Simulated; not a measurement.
Species: B7+ (capped hexagon), charge 1, multiplicity 1, gas phase. Level: PBE-D3(BJ)/def2-SVPD // PBE0-D3(BJ)/def2-SVP. The geometry has C6v symmetry (within 0.05 Å) and had no frequency check at the DFT level, so a distortion to lower symmetry isn't ruled out. 1 Ha = 27.2114 eV.

```tsv
state (all at the geometry of the parent)	total energy (Ha)
parent, N electrons	-172.99446
N − 1 electrons	-172.44266
N + 1 electrons	-173.28453
```

Q: Work out the vertical ionisation energy, the vertical electron affinity, and from them the chemical potential μ = −(IE + EA)/2, the hardness η = IE − EA and the electrophilicity μ²/(2η).

A: IE = E(N − 1) − E(N) = 0.55180 Ha = 15.02 eV. EA = E(N) − E(N + 1) = 0.29007 Ha = 7.89 eV. Both are measured against an electron at rest far away. Fundamental gap IE − EA = 7.13 eV. μ = −(15.02 + 7.89)/2 = -11.46 eV. η = 7.13 eV. μ²/(2η) = 9.21 eV.
